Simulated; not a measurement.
Start from `O=C=[N][Sn]([F])([F])[F]` and change one atom or group to get `C=[CH][Sn]([F])([F])[F]`.

PBE0-D4/def2-TZVP geometries, multiplicity 1. Each molecule was computed in one conformer, which needn't be the lowest.

Elements past krypton have def2 core potentials.

```json
{"property": "size of the dipole moment (PBE/def2-TZVPP) / D", "`O=C=[N][Sn]([F])([F])[F]`": "0.75"}
{"property": "LUMO energy (PBE0/def2-TZVPP) / eV", "`O=C=[N][Sn]([F])([F])[F]`": "-3.18"}
{"property": "HOMO–LUMO gap (ωB97M-V/def2-TZVPP) / eV", "`O=C=[N][Sn]([F])([F])[F]`": "11.12"}
{"property": "LUMO energy (ωB97M-V/def2-TZVPP) / eV", "`O=C=[N][Sn]([F])([F])[F]`": "-1.00"}
{"property": "HOMO–LUMO gap (PBE0/def2-TZVPP) / eV", "`O=C=[N][Sn]([F])([F])[F]`": "6.68"}
{"property": "LUMO energy (B3LYP/def2-TZVPP) / eV", "`O=C=[N][Sn]([F])([F])[F]`": "-3.55"}
```

(1) What does the change do to each property? (Best estimate.)

Answers

(1) Computed: 
```json
{"property": "size of the dipole moment (PBE/def2-TZVPP) / D", "`C=[CH][Sn]([F])([F])[F]`": "4.74", "shift": "3.99"}
{"property": "LUMO energy (PBE0/def2-TZVPP) / eV", "`C=[CH][Sn]([F])([F])[F]`": "-1.80", "shift": "1.38"}
{"property": "HOMO–LUMO gap (ωB97M-V/def2-TZVPP) / eV", "`C=[CH][Sn]([F])([F])[F]`": "12.05", "shift": "0.93"}
{"property": "LUMO energy (ωB97M-V/def2-TZVPP) / eV", "`C=[CH][Sn]([F])([F])[F]`": "0.28", "shift": "1.28"}
{"property": "HOMO–LUMO gap (PBE0/def2-TZVPP) / eV", "`C=[CH][Sn]([F])([F])[F]`": "7.68", "shift": "1.00"}
{"property": "LUMO energy (B3LYP/def2-TZVPP) / eV", "`C=[CH][Sn]([F])([F])[F]`": "-2.18", "shift": "1.37"}
```

With PBE0 the HOMO rises by 0.37 eV and the LUMO rises by 1.38 eV, so the gap widens by about 1.01 eV. PBE moves the HOMO by 0.07 eV and ωB97M-V by 0.35 eV. Dipoles are sizes alone; their direction can turn.

B3LYP here is the variant with VWN-RPA as its local correlation; programs differ in this.

Positive LUMOs are unbound, so they and the gaps depend on the basis.

Wall times of runs on species here (7 to 9 atoms): PBE0-D4/def2-TZVPP single point (2 runs), 2.8 to 3.3 s each; B97M-V/def2-TZVPP single point (2 runs), 7.5 to 11 s each; wB97M-V/def2-TZVPP single point (2 runs), 10 to 13 s each; PBE0-D4/def2-TZVP relaxation (2 runs), 32 to 35 s each; PBE0-D4/def2-TZVP vibrational analysis (2 runs), 2.2 to 2.9 min each. They ran on 4 threads of Arm Neoverse V2 (where recorded). Some hosts were shared with other jobs. The program was a development build.
